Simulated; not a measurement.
Cost and result for the atomization energy of C₃H₈AlBO, SMILES `[CH3][AlH][C]1(O)BC1` (14 atoms, 14 bonds).

```csv
atom,x (Å),y (Å),z (Å)
C1,1.039,1.232,1.606
Al2,1.011,0.013,0.088
C3,-0.431,-1.163,-0.501
O4,-0.101,-2.171,-1.395
B5,-1.764,-0.788,-0.030
C6,-1.074,0.268,-0.931
H7,1.457,2.207,1.336
H8,0.048,1.394,2.035
H9,1.678,0.826,2.397
H10,2.265,-0.269,-0.859
H11,0.825,-2.080,-1.642
H12,-2.828,-1.116,0.373
H13,-0.608,1.201,-0.565
H14,-1.517,0.445,-1.912
```

The species carries charge 0 and has multiplicity 1. The structure was optimised at the PBE0-D4/def2-TZVP level. It is one conformer, not always the lowest. Program: an electronic-structure code. All runs use 4 threads of an Intel Xeon Platinum 8488C on a shared host. Times are those of one run each, without the atoms' runs, and a repeat can differ threefold. Electronic energies, without spin–orbit coupling; frozen cores. CCSD(T)/CBS adds CCSD(T) − MP2 in def2-TZVPP to the MP2 limit, and its time is that of the two runs behind it. T1 = 0.014. B3LYP takes the VWN-RPA correlation (the form of Gaussian; ORCA's B3LYP/G).

CCSD(T)/CBS is a level of theory with its own doubt, some kJ/mol a heavy atom from the limit and from the frozen cores, so smaller differences don't rank the functionals.

| level | functions | wall time |
| --- | --- | --- |
| PBE0-D4/def2-TZVPP | 309 | 3 s |
| PBE-D4/def2-TZVPP (with forces) | 309 | 3.1 s |
| r2SCAN-D4/def2-TZVPP (with forces) | 309 | 4.6 s |
| B3LYP-D4/def2-TZVPP (with forces) | 309 | 5.5 s |
| ωB97X-V/def2-TZVPP | 309 | 7.5 s |
| B2PLYP/def2-TZVPP | 309 | 8 s |
| ωB97M-V/def2-TZVPP (with forces) | 309 | 13 s |
| MP2/def2-QZVPP | 595 | 27 s |
| CCSD(T)/def2-TZVPP | 309 | 9.4 min |
| CCSD(T)/CBS(def2) | – | 9.8 min |

(1) What atomization energy does each give, and how far from CCSD(T)/CBS? (Estimate.)

Answers

(1) The calculation gave: 
| level | atomization (kJ/mol) | difference from CCSD(T)/CBS | per bond |
| --- | --- | --- | --- |
| PBE0-D4/def2-TZVPP | 5188.4 | 47.9 | 3.4 |
| PBE-D4/def2-TZVPP (with forces) | 5275.8 | 135.3 | 9.7 |
| r2SCAN-D4/def2-TZVPP (with forces) | 5197.0 | 56.5 | 4.0 |
| B3LYP-D4/def2-TZVPP (with forces) | 5148.5 | 8.0 | 0.6 |
| ωB97X-V/def2-TZVPP | 5165.7 | 25.2 | 1.8 |
| B2PLYP/def2-TZVPP | 5093.9 | -46.6 | -3.3 |
| ωB97M-V/def2-TZVPP (with forces) | 5179.7 | 39.2 | 2.8 |
| MP2/def2-QZVPP | 5183.3 | 42.8 | 3.1 |
| CCSD(T)/def2-TZVPP | 5012.7 | -127.8 | -9.1 |
| CCSD(T)/CBS(def2) | 5140.5 | 0.0 | 0.0 |

In def2-TZVPP, CCSD(T) changes the Hartree–Fock value by +1250.4 kJ/mol (the triples alone add +80.2 kJ/mol) and MP2 changes it by +1345.5 kJ/mol; breaking electron pairs costs correlation energy, which Hartree–Fock lacks. From PBE to PBE0 (25 % exact exchange), in def2-TZVPP and without D4, the atomization energy moves by −83.0 kJ/mol: exact exchange takes away binding that semilocal exchange gives to molecules. The D4 term adds +46.0 kJ/mol with B3LYP and +24.3 kJ/mol with PBE0; it sums over pairs of atoms, weighted by their polarisabilities, and B3LYP, whose exchange is more repulsive, gets the larger term.
